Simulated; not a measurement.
Te4+, configuration [Ar] 3d10 4s2 4p5.5 4d10 5s2 5d0.5 (fractional occupations, a model configuration). Method: scalar-relativistic Kohn-Sham, r2SCAN, spin-unpolarised, spherical densities, finite nucleus; meta-GGA in the generalised Kohn-Sham scheme; Fermi nuclear charge, rms radius 4.7423 fm; computed with a radial shooting solver on a logarithmic mesh with Libxc functionals.

Normalised radial functions P(r) = r R(r), r in bohr:

```
   r/bohr * 3p, o 4d, + 5s (the largest magnitude, 1.9, reaches the edge; | marks zero, & curves that meet)
 0.002309                             &+
 0.003079                             &+
 0.004107                             &+
 0.005477                             o&
 0.007364                             o*+
 0.009822                             o &
   0.0131                             o +*
  0.01747                             o +  *
   0.0233                             o+     *
  0.03133                             &         *
  0.04179                            +|o           *
  0.05574                           + | o            *
  0.07434                          +  |  o           *
  0.09995                           + |    o   *
   0.1333                            *+      o
   0.1778              *              |  +     o
   0.2371    *                        |   +   o
   0.3163  *                          | +o
   0.4252          *              o+  |
   0.5672                 o  * +      |
   0.7564             o           +*  |
    1.009               o            *|  +
    1.356                    o        *          +
    1.809                         o   *           +
    2.413                            o*       +
    3.218                             &  +
    4.293                             &+
    5.771                             &
    7.697                             &
```

3p: eigenvalue -863.77 eV, 1 radial node at r = 0.129 bohr, <r> = 0.320 bohr, 90 % of the charge inside 0.480 bohr. 4d: eigenvalue -91.008 eV, 1 radial node at r = 0.364 bohr, <r> = 0.946 bohr, 90 % of the charge inside 1.44 bohr. 5s: eigenvalue -55.687 eV, 4 radial nodes at r = 0.0346, 0.137, 0.367, 0.904 bohr, <r> = 1.84 bohr, 90 % of the charge inside 2.63 bohr.

Time and hardware: the calculation behind this took 0.07 s of wall time on one thread (processor not recorded).
